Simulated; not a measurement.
`[SiH3]C[AsH][SiH3]` + `[NH2][Al]([OH])[F]` → `[NH2][Al]([F])[O][SiH3]` + `[SiH3]C[AsH2]`  (cleavage of the Si–As bond)

Calculated with an electronic-structure code (gas phase, PBE0-D4/def2-TZVP geometries, no zero-point term in ΔE). CCSD(T)/CBS is the MP2 limit (def2-TZVPP, def2-QZVPP) plus CCSD(T) − MP2 in def2-TZVPP, frozen cores. Functionals use def2-TZVPP. B3LYP here is the variant with VWN-RPA as its local correlation; programs differ in this. For As outer-core shells are correlated without core-valence functions, which leaves a few kJ/mol of doubt a bond. Scalar relativity is left out up to krypton. One conformer a species, not always the lowest.

```tsv
level	ΔE (kcal/mol)	difference from CCSD(T)/CBS
PBE-D4	-15.8	4.5
r2SCAN-D4	-19.9	0.4
PBE0-D4	-17.6	2.7
B3LYP-D4	-21.0	-0.7
ωB97X-V	-21.1	-0.8
ωB97M-V	-21.0	-0.7
B2PLYP	-22.1	-1.8
PBE	-16.4	3.9
r2SCAN	-20.1	0.2
PBE0	-18.2	2.1
B3LYP	-22.1	-1.8
HF/def2-TZVPP	-28.0	-7.7
MP2/def2-TZVPP	-20.7	-0.4
SCS-MP2/def2-TZVPP	-22.7	-2.4
CCSD/def2-TZVPP	-22.2	-1.9
CCSD(T)/def2-TZVPP	-21.1	-0.8
HF/def2-QZVPP	-28.6	-8.3
MP2/def2-QZVPP	-20.5	-0.2
SCS-MP2/def2-QZVPP	-22.5	-2.2
HF/CBS(def2)	-28.7	-8.4
MP2/CBS(def2)	-20.0	0.3
CCSD/CBS(def2)	-21.4	-1.1
CCSD(T)/CBS	-20.3	0
```

Largest T1 diagnostic among the species: 0.012.

From PBE to PBE0 (25 % exact exchange), in def2-TZVPP and without D4, ΔE moves by −1.8 kcal/mol. The D4 term adds +1.1 kcal/mol with B3LYP and +0.6 kcal/mol with PBE0; it sums over pairs of atoms, weighted by their polarisabilities, and B3LYP, whose exchange is more repulsive, gets the larger term.

CCSD(T)/CBS has its own doubt, a few kJ/mol and more with outer-core shells, so smaller differences from it don't rank the levels.

Wall times of runs on species here (7 to 13 atoms): PBE-D4/def2-TZVPP single point (4 runs), 1.4 to 3.9 s each; r2SCAN-D4/def2-TZVPP single point (4 runs), 2.4 to 8.5 s each; B97M-V/def2-TZVPP single point (3 runs), 3.9 to 16 s each; wB97M-V/def2-TZVPP single point (4 runs), 5.5 to 20 s each; PBE0-D4/def2-TZVP relaxation (4 runs), 15 to 89 s each; PBE0-D4/def2-TZVP vibrational analysis (3 runs), 1.9 to 3.5 min each. They ran on 2 to 4 threads of Arm Neoverse V1 (where recorded). Some hosts were shared, and the program was a development build.
